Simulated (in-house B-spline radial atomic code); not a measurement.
Orbital energies and mean radii along the 87-electron series, configuration 1s2 2s2 2p6 3s2 3p6 3d10 4s2 4p6 4d10 4f14 5s2 5p6 5d10 5f5/2(6) 5f7/2(1) 6s2. The effective charge is n√(-2ε), a non-relativistic measure. Computed with a radial B-spline atomic code at the basis-set limit: Dirac-Hartree-Fock, jj configuration that fills j = l - 1/2 first, finite nuclei.

For ions that NIST doesn't list, the configuration is carried over from the isoelectronic series.

| ion | Z | energy of 5f7/2 (Eh) | mean radius of 5f7/2 (bohr) | energy of 5p3/2 (Eh) | mean radius of 5p3/2 (bohr) | effective charge of 5f7/2 |
| --- | --- | --- | --- | --- | --- | --- |
| No15+ | 102 | -10.526 | 0.82707 | -21.94 | 0.63412 | 22.941 |
| Lr16+ | 103 | -11.669 | 0.7997 | -23.475 | 0.62222 | 24.155 |
| Rf17+ | 104 | -12.858 | 0.77453 | -25.058 | 0.61072 | 25.355 |
| Db18+ | 105 | -14.091 | 0.75127 | -26.689 | 0.59962 | 26.543 |
| Sg19+ | 106 | -15.368 | 0.72966 | -28.368 | 0.5889 | 27.72 |
| Bh20+ | 107 | ? | ? | ? | ? | ? |
| Hs21+ | 108 | ? | ? | ? | ? | ? |
| Mt22+ | 109 | -19.459 | 0.67302 | -33.685 | 0.55881 | 31.192 |
| Ds23+ | 110 | -20.908 | 0.65639 | -35.551 | 0.54943 | 32.333 |
| Rg24+ | 111 | -22.399 | 0.64071 | -37.463 | 0.54034 | 33.466 |
| Cn25+ | 112 | -23.933 | 0.62587 | -39.422 | 0.53154 | 34.593 |
| Fl27+ | 114 | -27.125 | 0.59848 | -43.477 | 0.51474 | 36.827 |
| Mc28+ | 115 | -28.783 | 0.5858 | -45.573 | 0.50671 | 37.936 |
| Lv29+ | 116 | -30.483 | 0.57371 | -47.715 | 0.49893 | 39.04 |
| Ts30+ | 117 | ? | ? | ? | ? | ? |
| Og31+ | 118 | -34.004 | 0.55117 | -52.137 | 0.48403 | 41.233 |

(1) Fill in the row of Bh20+.

(2) Fill in the row of Hs21+.

(3) Fill in the row of Ts30+.

(4) How does the screening of 5f7/2 change?

Results:

(1) energy of 5f7/2 (Eh): -16.688; mean radius of 5f7/2 (bohr): 0.70953; energy of 5p3/2 (Eh): -30.093; mean radius of 5p3/2 (bohr): 0.57853; effective charge of 5f7/2: 28.886.

(2) energy of 5f7/2 (Eh): -18.052; mean radius of 5f7/2 (bohr): 0.69069; energy of 5p3/2 (Eh): -31.866; mean radius of 5p3/2 (bohr): 0.56851; effective charge of 5f7/2: 30.043.

(3) energy of 5f7/2 (Eh): -32.223; mean radius of 5f7/2 (bohr): 0.56218; energy of 5p3/2 (Eh): -49.903; mean radius of 5p3/2 (bohr): 0.49137; effective charge of 5f7/2: 40.139.

(4) Z less the effective charge goes from 79.06 at Z = 102 to 76.77 at Z = 118.

Run times: 16 timed runs behind this needed 0.94 to 1.6 s of wall time each (median 1.2 s), on one thread (processor not recorded).
